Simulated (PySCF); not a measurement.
This PySCF input asks for the NMR shieldings of SMILES OCCCP=C(C)C, C6H13OP; the geometry comes from PBE0-D3(BJ)/def2-SVP.

```python
import basis_set_exchange as bse
import numpy as np
from pyscf import gto, dft
from pyscf.prop import nmr

atoms = """
C    -2.817148    0.303427    1.257500
C    -1.652153   -0.058979    0.383394
C    -1.727795    0.432136   -1.035855
P    -0.429036   -0.995799    1.070873
C     0.796200   -1.196695   -0.328892
C     1.761182   -0.024319   -0.524166
C     2.798117    0.108596    0.579195
O     2.250562    0.193656    1.866363
H    -2.723303   -0.110320    2.272504
H    -3.761852   -0.065060    0.819260
H    -2.918441    1.400550    1.339851
H    -0.805610    0.936904   -1.360569
H    -2.562210    1.135965   -1.175412
H    -1.887158   -0.406771   -1.735516
H     1.377222   -2.108048   -0.106719
H     0.247200   -1.398951   -1.262748
H     1.195778    0.922525   -0.603850
H     2.297205   -0.133505   -1.483539
H     3.443716   -0.785495    0.585216
H     3.457694    0.971961    0.354682
H     1.591809    0.897636    1.876764
"""
names = dict.fromkeys(["C", "P", "O", "H"], "pcSseg-1")
basis = {el: gto.basis.parse(bse.get_basis(n, elements=[el], fmt="nwchem")) for el, n in names.items()}
mol = gto.M(atom=atoms, basis=basis, charge=0, verbose=0)
mf = dft.RKS(mol, xc="HYB_GGA_XC_WB97X_D")
mf.grids.level = 2
mf.grids.alignment = dft.numint.BLKSIZE   # the property module wants whole blocks of grid points
mf.conv_tol = 1e-9
mf.kernel()

calc = nmr.RKS(mf)   # GIAO
C = mf.mo_coeff
Co = C[:, mf.mo_occ > 0]
resp = mf.gen_response(singlet=True, hermi=2)
def vind(x):   # induced exchange potential for any number of trial vectors
    d = np.einsum("pi,xij,qj->xpq", C, 2 * x.reshape(-1, C.shape[1], Co.shape[1]), Co, optimize=True)
    return np.einsum("xpq,pi,qj->xij", resp(d - d.transpose(0, 2, 1)), C, Co, optimize=True).ravel()
mo1, _ = nmr.rhf.solve_mo1(calc, with_cphf=vind)
sigma = calc.kernel(mo1)
for i, s in enumerate(sigma):   # ppm
    w = np.linalg.eigvalsh((s + s.T) / 2)
    print("%2d %-2s iso %8.1f  s11 %8.1f  s22 %8.1f  s33 %8.1f" % (i, mol.atom_pure_symbol(i), w.mean(), *w))
```

Question: What does it print?

Answer: 
```
 0 C  iso    152.1  s11    137.5  s22    140.0  s33    178.8
 1 C  iso    -25.1  s11   -249.0  s22     10.2  s33    163.5
 2 C  iso    159.3  s11    144.5  s22    153.9  s33    179.5
 3 P  iso     35.0  s11   -313.5  s22     38.0  s33    380.3
 4 C  iso    156.1  s11    142.8  s22    157.5  s33    167.8
 5 C  iso    149.1  s11    135.5  s22    152.1  s33    159.7
 6 C  iso    118.8  s11     92.8  s22    113.6  s33    149.9
 7 O  iso    278.0  s11    221.0  s22    272.6  s33    340.6
 8 H  iso     28.9  s11     24.9  s22     28.9  s33     32.8
 9 H  iso     29.2  s11     25.6  s22     27.2  s33     34.7
10 H  iso     29.3  s11     26.1  s22     27.4  s33     34.5
11 H  iso     28.9  s11     23.9  s22     30.5  s33     32.3
12 H  iso     29.6  s11     25.2  s22     28.9  s33     34.6
13 H  iso     28.9  s11     24.9  s22     27.6  s33     34.3
14 H  iso     29.9  s11     26.1  s22     27.7  s33     35.9
15 H  iso     29.3  s11     25.7  s22     28.3  s33     33.9
16 H  iso     30.0  s11     25.2  s22     31.0  s33     33.7
17 H  iso     29.7  s11     25.2  s22     27.9  s33     36.0
18 H  iso     28.0  s11     23.6  s22     27.1  s33     33.2
19 H  iso     27.6  s11     22.4  s22     26.9  s33     33.4
20 H  iso     32.4  s11     25.7  s22     29.7  s33     41.8
```

These numbers come from an equivalent density-fitted implementation of the same equations, which agrees with the script to about 0.01 ppm for H and up to a few tenths of a ppm for heavy atoms, so last digits may differ.

Question: Turn these shieldings into chemical shifts. Chemical shifts δ = σref − σ; 13C (184.54 ppm) and 1H (31.38 ppm) vs TMS; 31P (307.18 ppm) vs H3PO4; H2O for 17O (333.19 ppm), all at this level.

Answer: Averaging equivalent atoms: C 1: 209.6; C 6: 65.8; C 5: 35.4; C 0: 32.4; C 4: 28.5; C 2: 25.2; P 3: 272.2; O 7: 55.2; H 18/19: 3.62; H 8/9/10: 2.27; H 11/12/13: 2.24; H 14/15: 1.78; H 16/17: 1.52; H 20: -0.99 ppm. Experimental scales use liquid or dissolved standards, which lie at an offset from isolated H2O (liquid H2O: subtract about 36 ppm) and H3PO4.

Size and cost of the density-fitted run: 208 basis functions, 48 s wall time on 1 thread of an Intel Xeon Platinum 8375C, shared host; peak memory 1.2 GiB.
